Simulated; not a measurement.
The multiplicity was assumed; other spin states weren't computed. def2 core potentials replace the inner electrons of Zr.

Z-matrix (Å, degrees):
```
O
Zr 1 1.9888
O 2 1.7770 1 108.71
O 2 1.9888 3 108.71 1 -87.91
Zr 4 1.9888 2 97.80 3 107.19
O 5 1.7770 4 108.71 2 107.18
```
Charge 0, multiplicity 1.

### Question
Predict the HOMO, total energy and LUMO from PBE0-D3(BJ)/def2-TZVP // PBE-D3(BJ)/def2-SVP.

### Answer

The HOMO is -7.49 eV and the total energy is -10750.82 eV. The LUMO is -2.44 eV.
